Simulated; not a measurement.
Values are calculated unless marked as measured or tabulated.
Effect of the nuclear size on neutral curium, [Rn] 5f7 6d1 7s2. Code: a radial shooting solver on a logarithmic mesh with Libxc functionals. Model: Dirac Kohn-Sham, relativistic LDA (MacDonald-Vosko exchange, VWN5 correlation), spin-unpolarised, spherical densities, finite nucleus; open shells are shared between the two j in proportion to 2j + 1; Fermi nuclear charge, rms radius 5.8153 fm. The rms radius is varied about that value; shifts are against it.

| rms radius (fm) | total energy shift (eV) | density at nucleus (e/bohr^3) | 1s1/2 shift (meV) | 2s1/2 shift (meV) | 6s1/2 shift (meV) | 6p1/2 shift (meV) | 7s1/2 shift (meV) | 6d5/2 shift (meV) | 7p1/2 (empty) shift (meV) |
|---|---|---|---|---|---|---|---|---|---|
| 4.6871 | -189 | 9.738e+06 | -71800 | -12600 | -41.2 | 0.741 | -2.75 | 2.40 | 1.06 |
| 5.3792 | -75.0 | 8.935e+06 | -28500 | -5010 | -16.3 | 0.290 | -1.09 | 0.950 | 0.418 |
| 5.8153 | 0 | 8.51e+06 | 0.000 | 0.000 | 0.000 | 0.000 | 0.000 | 0.000 | 0.000 |
| 6.1526 | 59.5 | 8.215e+06 | 22600 | 3970 | 12.9 | -0.226 | 0.862 | -0.754 | -0.331 |
| 6.9493 | 205 | 7.61e+06 | 77800 | 13700 | 44.5 | -0.767 | 2.97 | -2.60 | -1.14 |

Slopes of the eigenvalues against <r^2> in GHz/fm^2, as finite differences over the two radii next to the reference (eigenvalue slopes, not the field-shift constants of lines): 1s1/2 1380000, 2s1/2 243000, 6s1/2 794, 6p1/2 -14.0, 7s1/2 52.8, 6d5/2 -46.2, 7p1/2 (empty) -20.3.

Time and hardware: 5 timed runs behind this needed 0.25 s of wall time each, on one thread (processor not recorded).
